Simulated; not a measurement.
CH7AlO2, closed shell: at the start structure of a reaction step.

in.yaml

```yaml
crystal:
  periodic: [false, false, false]
  atoms:
    - {symbol: Al, position_ang: [0.207646, 1.349775, -0.131617]}
    - {symbol: H, position_ang: [1.769617, 1.322212, 0.038762]}
    - {symbol: O, position_ang: [-0.439939, 1.313315, -1.694409]}
    - {symbol: O, position_ang: [-0.859930, 1.558854, 1.172334]}
    - {symbol: H, position_ang: [1.298594, -1.678671, 0.403292]}
    - {symbol: C, position_ang: [0.258257, -1.709236, 0.081352]}
    - {symbol: H, position_ang: [-1.377199, 1.383679, -1.868126]}
    - {symbol: H, position_ang: [-0.570752, 1.652910, 2.077843]}
    - {symbol: H, position_ang: [-0.086157, -2.742937, 0.057853]}
    - {symbol: H, position_ang: [0.168032, -1.292599, -0.924261]}
    - {symbol: H, position_ang: [-0.368070, -1.157404, 0.786978]}
basis:
  gaussian: {orbitals: def2-TZVPP}
hamiltonian: {xc: pbe0, dispersion: d4}
output: {orbitals: {seedname: orbitals}}
```

Launched with

```bash
dft run in.yaml --threads 4 --pin off --events-out ev --progress --plain --max-ram 9574MiB
```

Output of the program:

```
Functional definition: PBE0
  name "PBE0"
  cite "Adamo & Barone, J. Chem. Phys. 110, 6158 (1999) doi:10.1063/1.478522"
  cite "Perdew, Burke & Ernzerhof, Phys. Rev. Lett. 77, 3865 (1996) doi:10.1103/PhysRevLett.77.3865"
  parent pbe
  parameter a = 0.25
  parameter kappa = 0.804
  parameter beta = 0.06672455060314922
  exchange = (1 - a)*pbe_x(kappa = kappa, mu = beta*pi^2/3) + a*exact_x
  correlation = pbe_c(beta = beta)
1195 factors; their error is unknown
mean field evaluation 1: about -11825.0107 eV, gradient 9.0e1 eV
mean field evaluation 2: about -11803.4261 eV, gradient 1.4e2 eV
mean field evaluation 4: about -11838.7489 eV, gradient 5.5e0 eV
mean field evaluation 8: about -11838.8281 eV, gradient 3.5e-1 eV
mean field -11838.82820991 eV, -435.0689120680 hartree, gradient 4.4e-5 eV, S^2 0.000000; 0 other end points of the search recorded, 0 dependent functions left out
reference -11838.82824507 eV, -435.0689133603 hartree; 21, 21 occupied and 212, 212 virtual orbitals, 1195 factors
Total energy: -11838.96076854 eV, -435.0737835080 hartree
```

The lines “mean field evaluation” count trial sets of orbitals through the whole run, from several starts and some on an approximate energy, so they need not fall steadily or lie above the final value.

Hardware: 4 CPU threads of an Arm Neoverse V1, shared host. Wall time about 1.9 s.
